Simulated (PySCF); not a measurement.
**At⁷⁸⁺: ionisation energy**

At⁷⁸⁺ [He] 2s2 2p3 (4S) → At⁷⁹⁺ [He] 2s2 2p2 (3P), as a difference of total energies. Computed with PySCF 2.14 in an uncontracted even-tempered set (18 s from 63 bohr⁻², ratio 2.2; 13 p from 82 bohr⁻², ratio 2.2; 5 d from 300 bohr⁻², ratio 2.4; 5 f from 450 bohr⁻², ratio 2.4; 4 g from 680 bohr⁻², ratio 2.4), with scalar relativity by spin-free X2C-1e. Correlated levels: nothing frozen; virtual orbitals above 40 to 60 times the deepest correlated orbital energy dropped. The calculations carry no spin-orbit coupling.

| method | ionisation energy (eV) |
| --- | --- |
| UHF | 23331.2 |
| LDA | 23320.5 |
| PBE | 23323.8 |
| PBE0 | 23326.0 |
| r2SCAN | 23331.9 |
| B3LYP | 23326.9 |
| MN15 | 23336.6 |
| MP2 (all electrons) | 23331.7 |
| SCS-MP2 (all electrons) | 23331.2 |

Spin-orbit coupling is strong in these open shells (close to jj coupling). The scalar numbers leave it out and a first-order estimate fails, so it can dominate the gap to the real levels.

For this ion Breit and QED terms and the two-electron picture change, all absent here, outweigh the differences among the correlated methods.

For comparison: 22420 ± 120 eV (theoretical estimate listed by NIST; NIST Atomic Spectra Database, ionization energies).
